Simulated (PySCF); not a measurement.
C₃H₆FNSi, SMILES NC(F)=C=C[SiH3].

Geometry: PBE0-D3(BJ)/def2-SVP. The structure was generated by enumeration; whether it is a known compound was not checked. One conformer was computed; it need not be the lowest.

Two levels are set side by side: PBE/def2-TZVP (PySCF) and M06-2X/def2-TZVP (PySCF). Same geometry, gas phase. Differences are taken from unrounded values.

```
quantity                       PBE
---------------------------  -----
orbital gap (eV)              3.26
highest occupied level (eV)  -5.04
lowest empty level (eV)      -1.78
dipole moment (D)             2.36
mean polarisability (bohr³)   80.5
```

Question: These are the PBE values. What does M06-2X give? (An estimate is asked for; the answer gives what the named calculation found.)

Answer: 
```
quantity                     M06-2X  PBE minus M06-2X
---------------------------  ------  ----------------
orbital gap (eV)               7.49             -4.23
highest occupied level (eV)   -7.39              2.35
lowest empty level (eV)        0.10             -1.88
dipole moment (D)              2.36              0.00
mean polarisability (bohr³)    75.8               4.6
```

PBE's occupied levels lie high since its potential decays too fast outside the molecule; exact exchange lowers them and widens the gap. Loosely held outer electrons make PBE densities more polarisable. Differences between two approximate levels are no errors against the true value.

Rough cost on one machine, each run with all the roots and properties that it gave: M06-2X against PBE about 4 times.
